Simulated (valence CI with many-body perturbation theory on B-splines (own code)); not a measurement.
**Sg XXXIV in three bases**

Computed by relativistic CI+MBPT: five valence electrons over a frozen Dirac-Fock core [Xe] 4f14, a basis of 7 s, 7 p, 8 d, 6 f, 4 g, 1 h functions for each j, with the one-electron correlation potential Σ1 (screened to all orders), the two-electron term Σ2, the three-electron term Σ3, Breit, model QED; selected single and double excitations, second order for the rest, scaled by the run's own slope (own B-spline code, finite nucleus).

The last digits are not significant, and no measured levels were compared; by estimate large intervals hold to a few tenths of a per cent, small ones and those within an open d or f shell to about a per cent. Among the levels kept, up to 280 cm⁻¹ of a level comes from second order outside the variational space, and about a tenth of that is noise between levels of different J, which matters for small intervals. Only levels of the ground parity were solved; by the run's estimate the other parity begins above the list, which can be wrong where configurations are misplaced.

The reference run has the lowest level (5d3/2^4 5d5/2) J=5/2 and an ionisation energy of 1074.90 eV. Its largest variational space holds 19999 state functions.

Levels are named by their leading jj configuration (3d3/2^4 stands for four electrons in 3d with j = 3/2), which in mixed levels can hold well under half, so a name can repeat and another be missing. Letters in brackets count levels of one name in rising energy.

Changed runs:
A. basis 6 s, 6 p, 5 d, 5 f, 1 g
B. basis 5 s, 5 p, 4 d, 4 f

Excitation energies of the reference run in cm⁻¹, and shifts in cm⁻¹:

```csv
Level,Reference,A,B
(5d3/2^3 5d5/2^2) J=5/2 [a],190092,-342,-769
(5d3/2^3 5d5/2^2) J=7/2 [a],217303,-235,+222
(5d3/2^3 5d5/2^2) J=3/2 [a],220868,-157,+195
(5d3/2^3 5d5/2^2) J=11/2,224231,-110,+292
(5d3/2^3 5d5/2^2) J=9/2,234351,-181,+723
(5d3/2^3 5d5/2^2) J=5/2 [b],242179,-134,+1102
(5d3/2^3 5d5/2^2) J=1/2,250768,-28,+1286
(5d3/2^3 5d5/2^2) J=7/2 [b],251911,-97,+1272
(5d3/2^3 5d5/2^2) J=3/2 [b],292746,+94,+1906
(5d3/2^2 5d5/2^3) J=5/2 [a],404861,-438,-767
(5d3/2^2 5d5/2^3) J=7/2 [a],426027,-397,+26
(5d3/2^2 5d5/2^3) J=11/2,430574,-263,+69
Ionisation energy (eV),1074.90,-0.08,-0.24
```

Cost: 3 timed runs behind this needed 94 s to 4.7 min of wall time each, on one thread of Arm Neoverse N1. The hosts were shared, so the times are rough.
